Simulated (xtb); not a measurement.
Someone meant to run GFN2-xTB in xtb on GaI$_{3}$, triplet, at a GFN2-xTB geometry (such geometries of metal compounds can be far from the true shape) (a higher spin typed on purpose: for a closed-shell molecule this is an excited state), atoms displaced at random by about 0.06 Å a coordinate.

Input for xtb:
```
$ xtb mol.xyz --gfn 2 --chrg 0 --uhf 2 --opt --cycles 2 --json

# file mol.xyz
4

Ga     0.40059091    -0.29633079    -0.75632129
I     -2.10654029    -1.26715682     0.15721048
I      0.10960850     2.36187053    -0.92977318
I      1.95628928    -0.63137692     1.33747699
```

It wrote (shortened):

```

     #   Z          covCN         q      C6AA      α(0)
     1  31 Ga       2.460     0.121   215.667    32.933
     2  53 I        0.852    -0.038   374.506    33.408
     3  53 I        0.836    -0.041   374.663    33.415
     4  53 I        0.819    -0.042   374.657    33.415

 Mol. C6AA /au·bohr⁶  :       5250.590182
 Mol. C8AA /au·bohr⁸  :     502944.036256
 Mol. α(0) /au        :        133.170511

Wiberg/Mayer (AO) data.
largest (>0.10) Wiberg bond orders for each atom

 ---------------------------------------------------------------------------
     #   Z sym  total        # sym  WBO       # sym  WBO       # sym  WBO
 ---------------------------------------------------------------------------
     1  31 Ga   2.694 --     2 I    0.973     3 I    0.895     4 I    0.827
     2  53 I    1.180 --     1 Ga   0.973     4 I    0.106     3 I    0.102
     3  53 I    1.110 --     1 Ga   0.895     4 I    0.113     2 I    0.102
     4  53 I    1.045 --     1 Ga   0.827     3 I    0.113     2 I    0.106
 ---------------------------------------------------------------------------

Topologies differ in total number of bonds
Writing topology from bond orders to xtbtopo.mol

molecular dipole:
                 x           y           z       tot (Debye)
 q only:        0.052      -0.120      -0.223
   full:        0.509      -0.654      -1.281       3.878
molecular quadrupole (traceless):
                xx          xy          yy          xz          yz          zz
 q only:       -0.524      -0.325      -0.406      -0.721       0.905       0.930
  q+dip:       -4.153      -3.224      -3.005      -4.481       6.437       7.158
   full:       -4.233      -3.421      -3.113      -4.460       6.567       7.346

optimized geometry written to: xtbopt.xyz

           -------------------------------------------------
          | TOTAL ENERGY              -12.734997206617 Eh   |
          | GRADIENT NORM               0.007899032131 Eh/α |
          | HOMO-LUMO GAP               6.244890815969 eV   |
           -------------------------------------------------

normal termination of xtb
```

Q: Find the mistake and give the fix.

A: --cycles 2 stops the optimiser early. The run doesn't converge: `*** FAILED TO CONVERGE GEOMETRY OPTIMIZATION IN 2 ITERATIONS ***`. Mend: leave the default.
```diff
-$ xtb mol.xyz --gfn 2 --chrg 0 --uhf 2 --opt --cycles 2 --json
+$ xtb mol.xyz --gfn 2 --chrg 0 --uhf 2 --opt --json
```
The mended run converges to -12.73544 Eh.
